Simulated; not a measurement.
Consider the cleavage of the Si–Si bond: `CO[Si](N)([SiH3])Cl` + `C=C[SiH2]O` → `C=C[SiH2]O[SiH3]` + `CO[SiH](N)Cl`.

Program: an electronic-structure code. Geometries: PBE0-D4/def2-TZVP. ΔE: electronic, gas phase. CCSD(T)/CBS adds triple-zeta CCSD(T) − MP2 to the extrapolated MP2 energy (def2 sets, frozen cores). One conformer a species, not always the lowest.

`CO[Si](N)([SiH3])Cl`:

```xyz
14

C    -1.272    1.541    1.260
O    -0.638    0.305    0.997
Si   -0.031   -0.142   -0.448
N     1.060    1.019   -1.057
Si    0.789   -2.299   -0.110
Cl   -1.523   -0.195   -1.884
H    -1.330    1.668    2.342
H    -2.285    1.548    0.848
H    -0.710    2.376    0.830
H     1.043    1.290   -2.025
H     1.951    1.191   -0.622
H     1.253   -2.855   -1.410
H    -0.256   -3.190    0.456
H     1.949   -2.258    0.823
```

`C=C[SiH2]O`:

Z-matrix (Å, degrees):
```
Si
C 1 1.857
O 1 1.649 2 111.4
H 1 1.491 2 108.7 3 122.7
H 1 1.484 2 111.0 3 -117.5
C 2 1.330 1 122.9 3 6.6
H 2 1.090 1 118.9 3 -173.1
H 3 0.958 1 117.3 2 72.7
H 6 1.087 2 121.4 1 0.7
H 6 1.086 2 122.4 1 -179.7
```

`C=C[SiH2]O[SiH3]`:

```xyz
13

C    -0.806    1.091    1.646
C     0.511    1.024    1.474
Si    1.298    0.364   -0.069
O     0.139   -0.115   -1.119
Si   -0.754   -1.367   -1.668
H    -1.253    1.478    2.558
H    -1.498    0.763    0.876
H     1.156    1.371    2.280
H     2.182   -0.788    0.262
H     2.119    1.414   -0.727
H    -0.794   -1.318   -3.150
H    -0.162   -2.658   -1.228
H    -2.138   -1.260   -1.136
```

`CO[SiH](N)Cl`:

Cartesian coordinates in Å:
```
C -0.974 0.487 1.575
O 0.157 0.132 0.811
Si 0.141 -0.072 -0.808
N 1.640 -0.551 -1.422
Cl -1.224 -1.552 -1.241
H -1.722 -0.312 1.566
H -1.440 1.407 1.203
H -0.650 0.654 2.603
H -0.299 1.179 -1.463
H 2.385 0.116 -1.538
H 1.986 -1.487 -1.286
```

```tsv
species	MP2/def2-QZVPP energy (Eh)
`CO[Si](N)([SiH3])Cl`	-1210.62547
`C=C[SiH2]O`	-443.88550
`C=C[SiH2]O[SiH3]`	-734.17502
`CO[SiH](N)Cl`	-920.37985
```

(1) Work out ΔE.

Largest T1 diagnostic among the species: 0.011.

Answers

(1) ΔE = (-734.17502) + (-920.37985) − (-1210.62547) − (-443.88550) = -0.04390 Eh = -115.3 kJ/mol. CCSD(T)/CBS gives -107.8 kJ/mol.

From PBE to PBE0 (25 % exact exchange), in def2-TZVPP and without D4, ΔE moves by −10.6 kJ/mol. In def2-TZVPP, CCSD(T) changes the Hartree–Fock value by +30.7 kJ/mol (the triples alone add +4.8 kJ/mol) and MP2 changes it by +24.5 kJ/mol.

Wall-clock times of runs on species here (10 to 14 atoms): PBE0-D4/def2-TZVPP single point (4 runs), 1.8 to 5.5 s each on 2 to 4 threads, plus one NVIDIA H100 GPU for one of the runs; MP2/def2-QZVPP single point (4 runs), 3.6 to 40 s each on 2 to 4 threads, plus one NVIDIA H100 GPU for one of the runs; PBE0-D4/def2-TZVP relaxation (4 runs), 27 s to 1.7 min each on 2 to 4 threads, plus one NVIDIA H100 GPU for one of the runs; CCSD(T)/def2-TZVPP single point (4 runs), 7 s to 4.2 min each on 2 to 4 threads, plus one NVIDIA H100 GPU for one of the runs; PBE0-D4/def2-TZVP vibrational analysis (3 runs), 2.7 to 4 min each on 2 to 4 threads. They ran on AMD EPYC 7R13 or Arm Neoverse V1 (where recorded). Some hosts and some GPUs were shared, and the program was a development build.
